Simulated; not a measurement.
Reaction (substitution at a C–C bond): `FC(F)(F)Cc1ccccc1` + `C=CCO` → `C=CCOC(F)(F)F` + `Cc1ccccc1`

Gas-phase electronic energies from the program, PBE0-D4/def2-TZVP geometries. CCSD(T)/CBS is the MP2 limit (def2-TZVPP, def2-QZVPP) plus CCSD(T) − MP2 in def2-TZVPP, frozen cores. DFT in def2-TZVPP. Each species was taken in one conformer, which may not be the lowest.

(1) Is it downhill or uphill in electronic energy at CCSD(T)/CBS, and by how much? (Estimate.)

(2) What do these levels give: PBE0-D4, ωB97X-V, ωB97M-V, B2PLYP, PBE, HF/def2-TZVPP, MP2/def2-TZVPP, SCS-MP2/def2-TZVPP, CCSD/def2-TZVPP, HF/def2-QZVPP, MP2/def2-QZVPP, SCS-MP2/def2-QZVPP? (Estimate.)

Largest T1 diagnostic among the species: 0.012.

Answers

(1) The program gave: Uphill: ΔE = +7.8 kJ/mol.

(2) The calculation gave: PBE0-D4 1.9, ωB97X-V 0.8, ωB97M-V 2.0, B2PLYP 2.4, PBE 2.7, HF/def2-TZVPP -8.0, MP2/def2-TZVPP 7.7, SCS-MP2/def2-TZVPP 6.2, CCSD/def2-TZVPP 4.1, HF/def2-QZVPP -7.9, MP2/def2-QZVPP 9.5, SCS-MP2/def2-QZVPP 8.1 kJ/mol.

In def2-TZVPP, CCSD(T) changes the Hartree–Fock value by +12.8 kJ/mol (the triples alone add +0.6 kJ/mol) and MP2 changes it by +15.7 kJ/mol.

Wall-clock times of runs on species here: PBE0-D4/def2-TZVP vibrational analysis (2 runs), 60 s to 3.3 min each. They ran on 2 to 4 threads of AMD EPYC 7R13 or Arm Neoverse V1, plus one NVIDIA H100 GPU for one of the runs. Shared hosts and GPUs; development build.
